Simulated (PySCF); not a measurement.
**Sg⁶⁴⁺: ionisation energy**

Sg⁶⁴⁺ [Kr] 4d6 (5D) → Sg⁶⁵⁺ [Kr] 4d5 (6S), as a difference of total energies. Computed with PySCF 2.14 in an even-tempered Gaussian basis (17 s from 11 bohr⁻², ratio 2.5; 11 p from 14 bohr⁻², ratio 2.5; 8 d from 14 bohr⁻², ratio 2.5; 4 f from 61 bohr⁻², ratio 2.7; 3 g from 92 bohr⁻², ratio 2.7), with no relativity, point nucleus. Correlated levels: outer shells: [Ar] 3d10 frozen; virtual orbitals above 40 to 60 times the deepest correlated orbital energy dropped. The calculations carry no spin-orbit coupling.

| method | ionisation energy (eV) |
| --- | --- |
| UHF | 4446.8 |
| LDA | 4451.4 |
| PBE | 4451.4 |
| PBE0 | 4450.9 |
| r2SCAN | 4449.8 |
| MN15 | 4459.6 |
| PBEsol | 4451.1 |
| MP2 (outer shells) | 4446.8 |
| SCS-MP2 (outer shells) | 4447.1 |

Spin-orbit coupling is strong in these open shells (close to jj coupling). The scalar numbers leave it out and a first-order estimate fails, so it can dominate the gap to the real levels.

All relativistic terms are absent from these numbers, so their closeness to the reference says little about the methods.

For comparison: 4450 ± 24 eV (theoretical estimate listed by NIST; NIST Atomic Spectra Database, ionization energies).
